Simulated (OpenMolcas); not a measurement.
Tc4+ (d3) in a complex was computed by SS-CASPT2, IPEA 0.5 Eh, imaginary shift 0.1 Eh with the d shell active (OpenMolcas, ANO-RCC-VTZP on the metal). Its lowest spin-free states, and all those of the highest spin:

```csv
2S+1,Degeneracy,E (cm-1)
4,1,0
4,2,970
4,1,3910
2,1,4840
2,2,7030
2,1,7200
2,1,7540
2,1,7730
2,2,7980
2,2,8000
2,1,9410
2,1,10290
4,2,61140
4,1,65190
4,1,65430
4,2,73440
```

**Question.** Is the site octahedral, tetrahedral or cube-like, axial, or of lower symmetry?

**Answer.** The states with 2S+1 = 4 have orbital degeneracies 1, 2, 1, 2, 1, 1, 2. There are pairs but no triples, so the site is axial: not cubic, but with a proper or improper axis of order three or more. The run had Tc4+ with 4 ligands (cyanide (C-bound)) in square-planar coordination (D4h) at 2.01 Å. Ligand basis ANO-RCC-VDZP.

Over all roots computed the reference weight is 0.58 to 0.62; a low but even weight reflects the number of correlated electrons. The least metal-like active orbital is 67 % on the metal (Löwdin) and no ligand orbital is active, so the numbers are rough. Ligand-to-metal charge-transfer states are missing. With cyanide B can be far above the real value. With no ligand orbital active B as a rule stays too high, so bands that hang on it stand too high and its fall with covalency is understated. No π* orbital is active, which lowers the field, and the bond length is a model value, so 10Dq can be off either way by tens of per cent, and charge-transfer states below the high d-d states are missing. The distance lies 6 % over the 1.9 Å that this model takes as the normal distance (a Shannon-type radius plus a fixed donor radius); by an R⁻⁵ law this alone changes a d-shell field by about -25 %. No measured value stands beside these numbers; the geometry is a model, was not optimised and need not be the one that this ion takes.

The OpenMolcas run behind this (9 atoms in its input) took 3.9 min (wall time) on one thread of Arm Neoverse V2. The command was `OMP_NUM_THREADS=1 MOLCAS_MEM=2457 MOLCAS_PROJECT=a pymolcas a.inp > a.log`. The host was shared with other jobs, which can slow a run.
